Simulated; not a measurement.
Reaction (redistribution): `CO[SiH2][SiH2]Cl` + `OB(F)Br` → `CO[SiH2]B(O)F` + `Cl[SiH2]Br`

Computed with an electronic-structure code on PBE0-D4/def2-TZVP structures; ΔE is electronic, products minus reactants. CCSD(T)/CBS is the MP2 limit (def2-TZVPP, def2-QZVPP) plus CCSD(T) − MP2 in def2-TZVPP, frozen cores. DFT in def2-TZVPP. B3LYP here is the variant with VWN-RPA as its local correlation; programs differ in this. For Br outer-core shells are correlated without core-valence functions, which leaves a few kJ/mol of doubt a bond. Scalar relativity is left out up to krypton. Each species was taken in one conformer, which may not be the lowest.

| level | ΔE (kJ/mol) | difference from CCSD(T)/CBS |
| --- | --- | --- |
| PBE-D4 | -7.2 | 5.6 |
| r2SCAN-D4 | -8.6 | 4.2 |
| PBE0-D4 | -7.0 | 5.8 |
| ωB97X-V | -11.9 | 0.9 |
| ωB97M-V | -14.5 | -1.7 |
| r2SCAN | -8.8 | 4.0 |
| PBE0 | -7.8 | 5.0 |
| B3LYP | -11.2 | 1.6 |
| HF/def2-TZVPP | -9.8 | 3.0 |
| SCS-MP2/def2-TZVPP | -11.5 | 1.3 |
| CCSD/def2-TZVPP | -9.1 | 3.7 |
| HF/def2-QZVPP | -10.2 | 2.6 |
| MP2/def2-QZVPP | -13.4 | -0.6 |
| SCS-MP2/def2-QZVPP | -13.6 | -0.8 |
| HF/CBS(def2) | -10.3 | 2.5 |
| MP2/CBS(def2) | -14.8 | -2.0 |
| CCSD(T)/CBS | -12.8 | 0 |

Largest T1 diagnostic among the species: 0.013.

CCSD(T)/CBS has its own doubt, a few kJ/mol and more with outer-core shells, so smaller differences from it don't rank the levels.

Wall-clock times of runs on species here (5 to 12 atoms): PBE-D4/def2-TZVPP single point (4 runs), 1.1 to 3.1 s each; r2SCAN-D4/def2-TZVPP single point (4 runs), 1.8 to 6 s each; MP2/def2-QZVPP single point (4 runs), 6.5 to 31 s each; CCSD(T)/def2-TZVPP single point (4 runs), 11 s to 6 min each. They ran on 2 to 4 threads of Arm Neoverse V1 (where recorded). Some hosts were shared, so the times are rough. The program was a development build.
